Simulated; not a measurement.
Someone proposes this structure and relaxes it. CH8Si3, drawn as [SiH3]/C=[SiH]\[SiH3].

```xyz
12

Si    -0.5346     0.8214     1.0042
C      1.0279     1.0109     0.4326
Si     1.6962    -0.0881    -0.8886
Si    -1.8883    -0.7678     0.1992
H     -1.0310     1.7177     2.0585
H      1.6570     1.7916     0.8452
H      1.6648    -1.4831    -0.4247
H      0.8681     0.0424    -2.0967
H      3.0809     0.2994    -1.1949
H     -3.1886    -0.6985     0.8821
H     -2.0746    -0.5602    -1.2445
H     -1.2778    -2.0858     0.4276
```
Charge 0, spin multiplicity 1.

Q: What does the optimisation end at, by B3LYP (VWN5)/def2-TZVP, restricted?

A: After 9 energy evaluations the energy has fallen by 3.84 kcal/mol and the intended bonds are there. The end point (Cs): saddle of order 2, 136i, 71i cm⁻¹. The lowest imaginary mode moves mainly H9, H8, H7. The symmetry of the start probably held the run here.
Followed downhill from there, the structure relaxes by a further 1.89 kcal/mol and now the bonds are those of the previous point (now against before: another conformation, H–Si–C–Si torsions 0/120/180° against 60/180°). The end point (C1): very flat minimum (lowest mode 20 cm⁻¹; its symmetry is not resolved).

Final geometry:
Bond lengths (Å): Si1–C2 1.715, Si1–Si4 2.346, Si1–H5 1.483, C2–Si3 1.843, C2–H6 1.088, Si3–H7 1.486, Si3–H8 1.486, Si3–H9 1.486, Si4–H10 1.483, Si4–H11 1.481, Si4–H12 1.481; angles (°): C2–Si1–Si4 124.7, C2–Si1–H5 119.5, Si4–Si1–H5 115.8, Si1–C2–Si3 125.9, Si1–C2–H6 116.9, Si3–C2–H6 117.2, C2–Si3–H7 109.6, C2–Si3–H8 112.0, C2–Si3–H9 111.9, H7–Si3–H8 108.1, H7–Si3–H9 108.0, H8–Si3–H9 107.0, Si1–Si4–H10 107.7, Si1–Si4–H11 110.8, Si1–Si4–H12 110.8, H10–Si4–H11 109.2, H10–Si4–H12 109.0, H11–Si4–H12 109.3.

Another start of this set ends 3.66 kcal/mol lower at this level ([SiH2]=C([SiH3])[SiH3]; C2v). Bonds are judged by distance (1.2 times the sum of covalent radii, 1.32 for bridging hydrogen, 1.5 where pieces are held stiffly; atoms across a flat four-ring of two O, N, S or halogen bridges, and doubly bridged s-block atoms, are not joined).
